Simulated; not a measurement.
Nudged elastic band run: CH3AlFN

Input file:

```yaml
crystal:
  periodic: [false, false, false]
  atoms:
    - { symbol: "N", position_ang: [-0.897301, 1.450524, 0.296284] }
    - { symbol: C, position_ang: [0.094216, 0.703668, 0.604304] }
    - { symbol: Al, position_ang: [0.500633, -0.997225, -0.317229] }
    - { symbol: F, position_ang: [-0.598491, -1.329249, -1.528682] }
    - { symbol: H, position_ang: [-1.434186, 1.042046, -0.481128] }
    - { symbol: H, position_ang: [0.721465, 1.081055, 1.437532] }
    - { symbol: H, position_ang: [1.674865, -2.018919, -0.056881] }
basis:
  gaussian: { orbitals: def2-SVP }
hamiltonian:
  xc: pbe0
neb:
  order_check: false
  images: 5
  f_tol: 0.05
  max_iterations: 60
  optimiser: fire
  climbing: immediate
  final_atoms:
    - { symbol: "N", position_ang: [-0.89657648, 1.46221371, 0.27819692] }
    - { symbol: C, position_ang: [0.07705152, 0.69837055, 0.60267104] }
    - { symbol: Al, position_ang: [0.43498902, -0.98608469, -0.35936864] }
    - { symbol: F, position_ang: [1.69268049, -1.99227758, 0.0605506] }
    - { symbol: H, position_ang: [-1.42513403, 1.07326876, -0.51715376] }
    - { symbol: H, position_ang: [0.69006556, 1.05610707, 1.45286188] }
    - { symbol: H, position_ang: [-0.51187508, -1.37969783, -1.56355804] }
  initial_path:
    images:
      - { positions_ang: [[-0.897301, 1.450524, 0.296284], [0.094216, 0.703668, 0.604304], [0.500633, -0.997225, -0.317229], [-0.598491, -1.329249, -1.528682], [-1.434186, 1.042046, -0.481128], [0.721465, 1.081055, 1.437532], [1.674865, -2.018919, -0.056881]] }
      - { positions_ang: [[-0.91196894, 1.37649918, 0.41582255], [0.12167628, 0.74588732, 0.5342156], [0.48058575, -0.97306428, -0.36896366], [-0.21658839, -1.2553232, -1.74796649], [-1.57035395, 0.92424357, -0.17643807], [0.82568698, 1.20737755, 1.17074532], [1.33216327, -2.09372012, 0.12678475]] }
      - { positions_ang: [[-0.92663688, 1.30247435, 0.53536109], [0.14913657, 0.78810663, 0.4641272], [0.4605385, -0.94890356, -0.42069832], [0.16531422, -1.1813974, -1.96725098], [-1.70652191, 0.80644113, 0.12825186], [0.92990895, 1.33370009, 0.90395865], [0.98946155, -2.16852125, 0.3104505]] }
      - { positions_ang: [[-0.94130481, 1.22844953, 0.65489964], [0.17659685, 0.83032595, 0.3940388], [0.44049125, -0.92474284, -0.47243298], [0.54721683, -1.10747161, -2.18653547], [-1.84268986, 0.6886387, 0.43294179], [1.03413093, 1.46002264, 0.63717197], [0.64675982, -2.24332237, 0.49411625]] }
      - { positions_ang: [[-0.92639537, 1.30637092, 0.52933207], [0.14341507, 0.78634082, 0.46358288], [0.43865717, -0.94519012, -0.43474487], [0.92903805, -1.40240693, -1.43750678], [-1.70350458, 0.81684872, 0.11624327], [0.91944247, 1.32538412, 0.90906861], [0.26054819, -1.95544752, -0.19177518]] }
      - { positions_ang: [[-0.91148592, 1.38429232, 0.4037645], [0.1102333, 0.74235569, 0.53312696], [0.4368231, -0.96563741, -0.39705675], [1.31085927, -1.69734226, -0.68847809], [-1.56431931, 0.94505874, -0.20045525], [0.80475402, 1.19074559, 1.18096524], [-0.12566345, -1.66757268, -0.87766661]] }
      - { positions_ang: [[-0.89657648, 1.46221371, 0.27819692], [0.07705152, 0.69837055, 0.60267104], [0.43498902, -0.98608469, -0.35936864], [1.69268049, -1.99227758, 0.0605506], [-1.42513403, 1.07326876, -0.51715376], [0.69006556, 1.05610707, 1.45286188], [-0.51187508, -1.37969783, -1.56355804]] }
```

Run as:

```bash
$ dft run input.yaml --threads 1 --pin off --max-ram 2048MiB --backend cpu --events-out ev --progress --plain --runs-dir out
```

Output, in part (warnings, iteration lines, the closing report on the highest movable image, with atoms numbered from 0):

```
NEB end point (image 0): max|allowed force component| = 1.919e-3 eV/Å (the criterion of neb.relax_end_points is 1.000e-2)
NEB end point (image 6): max|allowed force component| = 7.816e-3 eV/Å (the criterion of neb.relax_end_points is 1.000e-2)
NEB iter   1: max|band force component| = 5.378e1 eV/Å  barrier→ = 16.8659 eV  barrier← = 16.8657 eV  CI = image 5  Δτ_max = 0.2000 Å  (172 SCF iters)
NEB iter   2: max|band force component| = 1.111e1 eV/Å  barrier→ = 4.6415 eV  barrier← = 4.6414 eV  CI = image 5  Δτ_max = 0.1936 Å  (164 SCF iters)
NEB iter   3: max|band force component| = 8.041e0 eV/Å  barrier→ = 2.6971 eV  barrier← = 2.6970 eV  CI = image 5  Δτ_max = 0.0341 Å  (150 SCF iters)
NEB iter   4: max|band force component| = 5.187e0 eV/Å  barrier→ = 2.2552 eV  barrier← = 2.2551 eV  CI = image 5  Δτ_max = 0.0564 Å  (156 SCF iters)
NEB iter   5: max|band force component| = 3.207e0 eV/Å  barrier→ = 1.8078 eV  barrier← = 1.8077 eV  CI = image 5  Δτ_max = 0.0136 Å  (154 SCF iters)
NEB iter   6: max|band force component| = 3.102e0 eV/Å  barrier→ = 1.6775 eV  barrier← = 1.6774 eV  CI = image 5  Δτ_max = 0.0268 Å  (138 SCF iters)
NEB iter   7: max|band force component| = 2.895e0 eV/Å  barrier→ = 1.4613 eV  barrier← = 1.4611 eV  CI = image 5  Δτ_max = 0.0389 Å  (151 SCF iters)
NEB iter   8: max|band force component| = 2.588e0 eV/Å  barrier→ = 1.2027 eV  barrier← = 1.2026 eV  CI = image 5  Δτ_max = 0.0492 Å  (159 SCF iters)
NEB iter   9: max|band force component| = 2.192e0 eV/Å  barrier→ = 0.9361 eV  barrier← = 0.9360 eV  CI = image 5  Δτ_max = 0.0575 Å  (158 SCF iters)
NEB iter  10: max|band force component| = 1.728e0 eV/Å  barrier→ = 0.6984 eV  barrier← = 0.6983 eV  CI = image 5  Δτ_max = 0.0637 Å  (156 SCF iters)
NEB iter  11: max|band force component| = 1.226e0 eV/Å  barrier→ = 0.5151 eV  barrier← = 0.5150 eV  CI = image 5  Δτ_max = 0.0733 Å  (160 SCF iters)
NEB iter  12: max|band force component| = 9.476e-1 eV/Å  barrier→ = 0.3794 eV  barrier← = 0.3793 eV  CI = image 4  Δτ_max = 0.0058 Å  (157 SCF iters)
NEB iter  13: max|band force component| = 9.035e-1 eV/Å  barrier→ = 0.3665 eV  barrier← = 0.3664 eV  CI = image 4  Δτ_max = 0.0114 Å  (121 SCF iters)
NEB iter  14: max|band force component| = 8.316e-1 eV/Å  barrier→ = 0.3460 eV  barrier← = 0.3459 eV  CI = image 4  Δτ_max = 0.0166 Å  (139 SCF iters)
NEB iter  15: max|band force component| = 7.642e-1 eV/Å  barrier→ = 0.3201 eV  barrier← = 0.3200 eV  CI = image 4  Δτ_max = 0.0211 Å  (133 SCF iters)
NEB iter  16: max|band force component| = 6.778e-1 eV/Å  barrier→ = 0.2893 eV  barrier← = 0.2891 eV  CI = image 4  Δτ_max = 0.0249 Å  (135 SCF iters)
NEB iter  17: max|band force component| = 5.751e-1 eV/Å  barrier→ = 0.2586 eV  barrier← = 0.2585 eV  CI = image 4  Δτ_max = 0.0279 Å  (139 SCF iters)
NEB iter  18: max|band force component| = 4.663e-1 eV/Å  barrier→ = 0.2314 eV  barrier← = 0.2312 eV  CI = image 4  Δτ_max = 0.0327 Å  (134 SCF iters)
NEB iter  19: max|band force component| = 4.102e-1 eV/Å  barrier→ = 0.2039 eV  barrier← = 0.2038 eV  CI = image 4  Δτ_max = 0.0369 Å  (137 SCF iters)
NEB iter  20: max|band force component| = 4.054e-1 eV/Å  barrier→ = 0.1802 eV  barrier← = 0.1801 eV  CI = image 4  Δτ_max = 0.0029 Å  (135 SCF iters)
NEB iter  21: max|band force component| = 3.915e-1 eV/Å  barrier→ = 0.1763 eV  barrier← = 0.1762 eV  CI = image 4  Δτ_max = 0.0058 Å  (122 SCF iters)
NEB iter  22: max|band force component| = 3.582e-1 eV/Å  barrier→ = 0.1715 eV  barrier← = 0.1714 eV  CI = image 4  Δτ_max = 0.0082 Å  (123 SCF iters)
NEB iter  23: max|band force component| = 3.141e-1 eV/Å  barrier→ = 0.1648 eV  barrier← = 0.1647 eV  CI = image 4  Δτ_max = 0.0101 Å  (113 SCF iters)
NEB iter  24: max|band force component| = 2.834e-1 eV/Å  barrier→ = 0.1572 eV  barrier← = 0.1571 eV  CI = image 4  Δτ_max = 0.0118 Å  (122 SCF iters)
NEB iter  25: max|band force component| = 3.009e-1 eV/Å  barrier→ = 0.1513 eV  barrier← = 0.1512 eV  CI = image 3  Δτ_max = 0.0132 Å  (119 SCF iters)
NEB iter  26: max|band force component| = 2.345e-1 eV/Å  barrier→ = 0.1502 eV  barrier← = 0.1500 eV  CI = image 3  Δτ_max = 0.0160 Å  (124 SCF iters)
NEB iter  27: max|band force component| = 2.614e-1 eV/Å  barrier→ = 0.1490 eV  barrier← = 0.1489 eV  CI = image 3  Δτ_max = 0.0190 Å  (138 SCF iters)
NEB iter  28: max|band force component| = 2.119e-1 eV/Å  barrier→ = 0.1476 eV  barrier← = 0.1475 eV  CI = image 3  Δτ_max = 0.0225 Å  (138 SCF iters)
NEB iter  29: max|band force component| = 3.707e-1 eV/Å  barrier→ = 0.1465 eV  barrier← = 0.1464 eV  CI = image 3  Δτ_max = 0.0247 Å  (139 SCF iters)
NEB iter  30: max|band force component| = 1.786e-1 eV/Å  barrier→ = 0.1453 eV  barrier← = 0.1452 eV  CI = image 3  Δτ_max = 0.0031 Å  (140 SCF iters)
NEB iter  31: max|band force component| = 1.950e-1 eV/Å  barrier→ = 0.1451 eV  barrier← = 0.1450 eV  CI = image 3  Δτ_max = 0.0027 Å  (123 SCF iters)
NEB iter  32: max|band force component| = 1.460e-1 eV/Å  barrier→ = 0.1450 eV  barrier← = 0.1449 eV  CI = image 3  Δτ_max = 0.0006 Å  (121 SCF iters)
NEB iter  33: max|band force component| = 1.202e-1 eV/Å  barrier→ = 0.1450 eV  barrier← = 0.1449 eV  CI = image 3  Δτ_max = 0.0009 Å  (105 SCF iters)
NEB iter  34: max|band force component| = 1.108e-1 eV/Å  barrier→ = 0.1449 eV  barrier← = 0.1448 eV  CI = image 3  Δτ_max = 0.0013 Å  (110 SCF iters)
NEB iter  35: max|band force component| = 1.328e-1 eV/Å  barrier→ = 0.1449 eV  barrier← = 0.1448 eV  CI = image 3  Δτ_max = 0.0005 Å  (108 SCF iters)
NEB iter  36: max|band force component| = 9.277e-2 eV/Å  barrier→ = 0.1449 eV  barrier← = 0.1447 eV  CI = image 3  Δτ_max = 0.0007 Å  (98 SCF iters)
NEB iter  37: max|band force component| = 8.517e-2 eV/Å  barrier→ = 0.1448 eV  barrier← = 0.1447 eV  CI = image 3  Δτ_max = 0.0010 Å  (107 SCF iters)
NEB iter  38: max|band force component| = 8.053e-2 eV/Å  barrier→ = 0.1448 eV  barrier← = 0.1447 eV  CI = image 3  Δτ_max = 0.0003 Å  (101 SCF iters)
NEB iter  39: max|band force component| = 7.197e-2 eV/Å  barrier→ = 0.1448 eV  barrier← = 0.1446 eV  CI = image 3  Δτ_max = 0.0005 Å  (98 SCF iters)
NEB iter  40: max|band force component| = 6.703e-2 eV/Å  barrier→ = 0.1447 eV  barrier← = 0.1446 eV  CI = image 3  Δτ_max = 0.0008 Å  (100 SCF iters)
NEB iter  41: max|band force component| = 7.176e-2 eV/Å  barrier→ = 0.1447 eV  barrier← = 0.1446 eV  CI = image 3  Δτ_max = 0.0003 Å  (100 SCF iters)
NEB iter  42: max|band force component| = 6.301e-2 eV/Å  barrier→ = 0.1447 eV  barrier← = 0.1446 eV  CI = image 3  Δτ_max = 0.0005 Å  (96 SCF iters)
NEB iter  43: max|band force component| = 6.168e-2 eV/Å  barrier→ = 0.1447 eV  barrier← = 0.1445 eV  CI = image 3  Δτ_max = 0.0007 Å  (102 SCF iters)
NEB iter  44: max|band force component| = 5.971e-2 eV/Å  barrier→ = 0.1446 eV  barrier← = 0.1445 eV  CI = image 3  Δτ_max = 0.0009 Å  (102 SCF iters)
NEB iter  45: max|band force component| = 5.720e-2 eV/Å  barrier→ = 0.1446 eV  barrier← = 0.1444 eV  CI = image 3  Δτ_max = 0.0011 Å  (98 SCF iters)
NEB iter  46: max|band force component| = 5.425e-2 eV/Å  barrier→ = 0.1445 eV  barrier← = 0.1444 eV  CI = image 3  Δτ_max = 0.0013 Å  (101 SCF iters)
NEB iter  47: max|band force component| = 5.092e-2 eV/Å  barrier→ = 0.1444 eV  barrier← = 0.1443 eV  CI = image 3  Δτ_max = 0.0017 Å  (100 SCF iters)
NEB iter  48: max|band force component| = 4.695e-2 eV/Å  barrier→ = 0.1443 eV  barrier← = 0.1442 eV  CI = image 3  Δτ_max = 0.0000 Å  (228 SCF iters)
Total energy: -11875.32756186 eV, -436.4102385121 hartree
Atom 0 at    -0.994008     1.322203     0.665603 Å, force     0.021346     0.007093    -0.015872 eV/Å
Atom 1 at     0.142994     0.813312     0.371224 Å, force    -0.021906     0.006754     0.010174 eV/Å
Atom 2 at     0.486915    -0.965620    -0.434499 Å, force     0.004940    -0.009384     0.016523 eV/Å
Atom 3 at     0.497895    -1.107119    -2.095922 Å, force    -0.001306     0.010827     0.015206 eV/Å
Atom 4 at    -1.769443     0.702871     0.396510 Å, force    -0.009032     0.005914     0.002907 eV/Å
Atom 5 at     1.005503     1.455481     0.650022 Å, force    -0.003661     0.012021    -0.009972 eV/Å
Atom 6 at     0.691344    -2.289230     0.401261 Å, force     0.009618    -0.033225    -0.018966 eV/Å
Dipole moment:     0.100691    -0.231726     0.131702 e Å
```

It converged. Another band between the same ends (5 images) ends at a top of the same energy, where a vibrational analysis finds 1 clearly imaginary mode.

Final band (atoms are numbered from 1 in the order of the input):

| image | path coordinate (Å) | energy (eV) | dihedral N1–C2–Al3–F4 (°) |
| --- | --- | --- | --- |
| 0 | 0.00 | 0.000 | 0 |
| 1 | 0.76 | 0.042 | 29 |
| 2 | 1.51 | 0.112 | 58 |
| 3 | 2.27 | 0.144 | 88 |
| 4 | 3.06 | 0.114 | 117 |
| 5 | 3.85 | 0.041 | 147 |
| 6 | 4.64 | 0.000 | -180 |

The run took 6.8 min on 1 thread of Intel(R) Xeon(R) Platinum 8375C CPU @ 2.90GHz (Ice Lake), with other jobs on the host, peak memory 0.15 GiB.
